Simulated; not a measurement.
Telling isomers of C2H5ClZn apart by their spectra

These gas-phase data were calculated for one isomer of C2H5ClZn at B3LYP-D3(BJ)/def2-SVP (harmonic, unscaled wavenumbers; equilibrium rotational constants with average atomic masses):

- rotational constants: 5.351, 2.189, 1.628 GHz
- all wavenumbers above 1500 cm⁻¹: 3110, 3088, 3083, 3012, 1848

Candidates:

(1) `C[C@H](Cl)[ZnH]`, a singlet
(2) `C[CH2][Zn][Cl]`, a singlet

Question: Which candidate do the data belong to?

Answer: Candidate (1). 4 modes lie between 2750 and 3290 cm⁻¹, one for each C–H bond, while (2) has 5.

The same quantities for all candidates:

|  | rotational constants (GHz) | wavenumbers above 1500 cm⁻¹ | E above the lowest, B3LYP-D3(BJ)/def2-SVP (kcal/mol) |
| --- | --- | --- | --- |
| (1) | 5.351, 2.189, 1.628 | 3110, 3088, 3083, 3012, 1848 | 46.4 |
| (2) | 22.12, 1.501, 1.431 | 3105, 3084, 3079, 3035, 3015 | 0.0 |

Harmonic stretches to hydrogen usually lie a few per cent above observed fundamentals. Programs: an electronic-structure code.

Cost: 4 timed runs behind this (inputs of 9 atoms) took 20 s to 1.9 min of wall time each, on 2 threads of Intel Xeon at 2.7 GHz. Launch command: `dft run input.yaml --threads 2 --pin off --max-ram 4350MiB --events-out events.jsonl --progress --plain --runs-dir runs`. The hosts were shared, and the program was a development build.
